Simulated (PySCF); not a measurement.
Here is a job for PySCF.
```python
from pyscf import gto, scf, dft

mol = gto.M(
    atom='''
C     0.007887    1.067741    0.046646
C    -0.007638   -1.033995   -0.045172
C    -1.084676    0.068067    0.007510
C     1.085566    0.052462   -0.002244
H     0.015788    2.137369    0.093374
H    -0.015994   -1.625766   -0.957510
H    -0.008597   -1.703128    0.812083
H    -1.733077    0.040505    0.890341
H    -1.740431    0.117415   -0.868918
H     1.741413    0.015522    0.874726
H     1.734059    0.092432   -0.884534
''',
    basis='6-31g',
    charge=0,
    spin=1,
    verbose=4,
)

mf = dft.UKS(mol)
mf.xc = 'camb3lyp'
mf.kernel()
```

### Question
What is the computed <S^2> (CAMB3LYP/6-31G in PySCF)?

### Answer
0.755

### Question
Predict the dipole moment from CAMB3LYP/6-31G.

### Answer
0.18 D

### Question
Give the Mulliken (on the basis functions themselves) charges in atom order at the level CAMB3LYP/6-31G.

### Answer
C1 -0.12, C2 -0.28, C3 -0.27, C4 -0.27, H5 0.12, H6 0.13, H7 0.14, H8 0.14, H9 0.14, H10 0.14, H11 0.14

### Question
Estimate the HOMO energy that CAMB3LYP/6-31G returns for this input.

### Answer
-6.43 eV

### Question
Predict the number of basis functions from CAMB3LYP/6-31G.

### Answer
50

### Question
What nuclear repulsion energy does CAMB3LYP/6-31G give?

### Answer
120.1116 Eh

These values belong to the state on which the SCF converged, which isn't shown to be the lowest.
